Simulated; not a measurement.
Ideal-gas functions of H3NbO3S (`[OH][Nb]([OH])([OH])=[S]`) at 500 K and 1 bar, from a frequency run at PBE0-D4/def2-TZVP.

Molar mass 175.99 g/mol, point group C3v (symmetry number 3), electronic degeneracy 1, moments of inertia 171.388, 245.469, 245.477 u Å². Harmonic wavenumbers (cm⁻¹, unscaled): 171, 171, 206, 206, 213, 299, 309, 310, 503, 503, 522, 585, 720, 740, 740, 3919, 3919, 3925.

Use S(trans) = R[1.5 ln M + 2.5 ln T − 1.1517]; rotational temperatures θ = 24.2544 K / I; S(rot) = R[ln(√π/σ · √(T³/θAθBθC)) + 1.5]; for each mode x = 1.438777 ν̃/T, S = R[x/(eˣ − 1) − ln(1 − e⁻ˣ)] and H = RT x/(eˣ − 1); 1 cm⁻¹ = 0.0119627 kJ/mol; R = 8.31446 J/(mol·K).

Task: By hand: the entropy, in J/(mol·K).

Result: Translation 184.1. Rotation: θ = 0.1415, 0.0988, 0.0988 K, giving 113.0. Vibration, mode by mode: 14.29, 14.29, 12.78, 12.78, 12.51, 9.82, 9.56, 9.53, 5.93, 5.93, 5.67, 4.90, 3.60, 3.44, 3.44, 0.00, 0.00, 0.00, in all 128.5. Electronic 0.0. Sum 425.6 J/(mol·K).

Task: By hand: H − E and G − E in kJ/mol, counted from the electronic energy.

Result: Zero-point energy ½ × 17961 × 0.0119627 = 107.4; thermal vibration 34.0; translation, rotation and pV give 4 RT = 16.6. H − E = 158.0 kJ/mol, and G − E = 158.0 − 500 × 425.6/1000 = -54.8 kJ/mol.

Vibration gives 30 % of the entropy. The sum counts one conformer and one mirror image; others add a mixing term.

Wall times of runs on this molecule (8 atoms): PBE0-D4/def2-TZVP relaxation, 11 s; PBE0-D4/def2-TZVP vibrational analysis, 63 s. They ran on 4 threads of Intel Xeon 6975P-C. The hosts were shared with other jobs. The program was a development build.
